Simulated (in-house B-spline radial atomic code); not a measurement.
# Ionising Bh+ with different functionals

Computed with a radial B-spline atomic code at the basis-set limit: scalar-relativistic (spin-free X2C) Hamiltonian, Fermi nucleus of rms radius 5.97332 fm, spin-polarised at highest spin, spherical fractional occupations for the functionals, the average over the highest-spin determinants for Hartree-Fock. The ionisation energy is the difference of two self-consistent energies, [Rn] 5f14 6d4 7s2 → [Rn] 5f14 6d4 7s1, without Breit or QED terms; ε is the level of the shell that loses the electron (its least bound occupied spin orbital). There is no spin-orbit coupling in this Hamiltonian.

Hybrids are left out here: with spherical fractional occupations of an open shell their exact exchange keeps a self-interaction that integer-occupation calculations don't have.

```
           method          rung  ΔSCF (eV)  -ε(7s) (eV)
     Hartree-Fock  Hartree-Fock      15.01        15.27
         LDA VWN5           LDA      17.70        14.13
         LDA PW92           LDA      17.70        14.14
LDA exchange-only           LDA      15.81        12.56
              PBE           GGA      17.19        13.67
           PBEsol           GGA      17.13        13.71
             BLYP           GGA      17.54        13.85
             RPBE           GGA          ?            ?
             PW91           GGA      17.25        13.74
             BP86           GGA      17.40        13.91
             AM05           GGA      17.10        13.66
             OLYP           GGA          ?            ?
             TPSS      meta-GGA      16.95        13.50
             SCAN      meta-GGA      16.99        13.97
           r2SCAN      meta-GGA      16.63        13.71
            M06-L      meta-GGA      17.51        13.55
          revTPSS      meta-GGA      16.93        13.53
```

Question: What does RPBE give?

Answer: ΔSCF 17.04 eV, and -ε(7s) = 13.48 eV.

Question: What does OLYP give?

Answer: ΔSCF 16.99 eV, and -ε(7s) = 13.23 eV.

Question: How do they compare with the NIST value?

Answer: NIST lists 17.5 eV ± 0.5 (semi-empirical, ground level to ground level). Errors run from -2.49 to +0.20 eV; M06-L is closest (+0.01 eV), though others lie within the uncertainty of it, and part of that can be cancellation, since the calculations leave out spin-orbit coupling, Breit-QED terms, multiplet and fine-structure energies. Hartree-Fock also lacks correlation.

Cost: 17 timed runs behind this took 0.32 to 1.2 s of wall time each (median 0.37 s), on one thread (processor not recorded).
